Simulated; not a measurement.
Initial-state core-level shifts of the radon ion Rn2+ when its valence configuration changes from [Hg] 6p4. Method: scalar-relativistic Kohn-Sham, PBEsol, spin-polarised, spherical densities, finite nucleus; open shells are filled with parallel spins first (spin-orbit coupling, left out, can overturn this in heavy ions); Fermi nuclear charge, rms radius 5.6915 fm; computed with a radial shooting solver on a logarithmic mesh with Libxc functionals. Shifts are changes of the shell-averaged eigenvalues in eV (positive: less bound); the change of the density at the nucleus, which sets a Mossbauer isomer shift, is in e/bohr^3, on a base of 4.088e+06.

valence                          1s       2p       3s       4p  density at nucleus
[Xe] 4f14 5d8 6s2 6p6       -15.035  -15.630  -15.209  -14.703              +249.4
[Xe] 4f13.5 5d10 6s2 6p4.5  -12.117  -12.924  -14.197  -11.653              +214.5
[Xe] 4f14 5d10 6s1 6p5       -1.819   -1.785   -1.808   -1.806              -586.6
[Xe] 4f14 5d9.5 6s2 6p4.5    -3.746   -3.886   -3.790   -3.674               +60.7
[Xe] 4f14 5d10 6p6           -3.643   -3.574   -3.619   -3.612             -1187.6
[Xe] 4f12 5d10 6s2 6p6      -49.472  -52.833  -57.997  -47.165              +882.3
[Xe] 4f13 5d9 6s2 6p6       -32.073  -34.025  -36.356  -30.869              +562.4
[Xe] 4f14 5d10 6s1.5 6p4.5   -0.913   -0.896   -0.907   -0.906              -292.1

Run times: 9 timed runs behind this took 0.29 to 0.32 s of wall time each (median 0.31 s), on one thread (processor not recorded).
